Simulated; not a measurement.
Reaction (redistribution): `C[O][In]([CH3])[O]C` + `CC(C)[CH2][AlH2]` → `C[O][In]([CH3])[CH](C)C` + `CO[CH2][AlH2]`

Isolated molecules relaxed with PBE0-D4/def2-TZVP; ΔE leaves out vibrations. CCSD(T)/CBS adds triple-zeta CCSD(T) − MP2 to the extrapolated MP2 energy (def2 sets, frozen cores). DFT in def2-TZVPP. B3LYP here is the variant with VWN-RPA as its local correlation; programs differ in this. def2 core potentials past Kr. For In outer-core shells are correlated without core-valence functions, which leaves a few kJ/mol of doubt a bond. One conformer a species, not always the lowest.

| level | ΔE (kcal/mol) | difference from CCSD(T)/CBS |
| --- | --- | --- |
| LDA (SPW92) | 23.1 | -3.4 |
| PBE-D4 | 23.9 | -2.6 |
| PBE0-D4 | 24.8 | -1.7 |
| B3LYP-D4 | 24.8 | -1.7 |
| BHLYP-D4 | 26.0 | -0.5 |
| B2PLYP | 25.6 | -0.9 |
| r2SCAN | 25.6 | -0.9 |
| B3LYP | 24.3 | -2.2 |
| BHLYP | 25.8 | -0.7 |
| CAM-B3LYP | 25.4 | -1.1 |
| RPA@PBE/def2-TZVPP | 24.3 | -2.2 |
| MP2/def2-SVP | 28.9 | 2.4 |
| HF/def2-QZVPP | 28.0 | 1.5 |
| MP2/def2-QZVPP | 26.7 | 0.2 |
| SCS-MP2/def2-QZVPP | 26.7 | 0.2 |
| CCSD/CBS(def2) | 26.6 | 0.1 |
| CCSD(T)/CBS | 26.5 | 0 |

Largest T1 diagnostic among the species: 0.015.

From BLYP to BHLYP (50 % exact exchange), in def2-TZVPP and without D4, ΔE moves by +2.4 kcal/mol. In def2-TZVPP, CCSD(T) changes the Hartree–Fock value by −2.2 kcal/mol (the triples alone add −0.1 kcal/mol) and MP2 changes it by −1.7 kcal/mol.

CCSD(T)/CBS has its own doubt, a few kJ/mol and more with outer-core shells, so smaller differences from it don't rank the levels.

Wall-clock times of runs on species here (11 to 20 atoms): PBE-D4/def2-TZVPP single point (4 runs), 3 to 8.5 s each on 2 to 4 threads, plus one NVIDIA H100 GPU for 2 of the runs; PBE0-D4/def2-TZVP vibrational analysis (3 runs), 3.2 to 8.3 min each on 2 to 4 threads, plus one NVIDIA H100 GPU for one of the runs. They ran on AMD EPYC 7R13 or Arm Neoverse V1 (where recorded). Some hosts and some GPUs were shared with other jobs. The program was a development build.
